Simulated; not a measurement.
The numbers below are computed, except where a source is named.
Fractional charge and spin in the 6p shell of americium: the spin-up occupation runs from 2 to 3 and the spin-down occupation from 2 to 3; the fullest corner is Am, [Hg] 5f(up 3.5, down 3.5) 7s2 6p(up 3, down 3). Level of theory: scalar-relativistic Kohn-Sham, r2SCAN, spin-polarised, spherical densities, finite nucleus; meta-GGA in the generalised Kohn-Sham scheme; Fermi nuclear charge, rms radius of each element as measured or else 0.836 A^(1/3) + 0.57 fm (a radial shooting solver on a logarithmic mesh with Libxc functionals). Energy (eV) minus the two flat planes that join the four corners (they meet along the diagonal where the two added fractions sum to one electron); zero is where a piecewise linear energy would lie.

\begin{tabular}{lrrrrr}
down \ up & 2 & 2.25 & 2.5 & 2.75 & 3 \\ \hline
2 & 0.000 & -0.947 & -1.257 & -0.938 & 0.000 \\
2.25 & -0.947 & -1.179 & -0.785 & 0.222 & -0.842 \\
2.5 & -1.257 & -0.785 & 0.296 & -0.698 & -1.110 \\
2.75 & -0.938 & 0.222 & -0.698 & -1.041 & -0.822 \\
3 & 0.000 & -0.842 & -1.110 & -0.822 & 0.000 \\
\end{tabular}

Corners above the fullest one (they belong to Am+ and the next ion): (up 3, down 2) 28.006 eV, (up 2, down 3) 28.006 eV, (up 2, down 2) 66.702 eV. With half an added electron in each spin the energy lies 0.296 eV from the planes, and with half an added electron in spin up alone -1.257 eV. The planes are only a guide here: the flat-plane condition holds for ground states with one frontier orbital, while this shell lies below other occupied shells, so the corners above the fullest one are inner-hole states and not the ground states of those ions.

Run times: 15 timed runs behind this took 0.3 to 0.34 s of wall time each (median 0.3 s), on one thread of Arm Neoverse V2. The hosts were shared, so the times are rough.
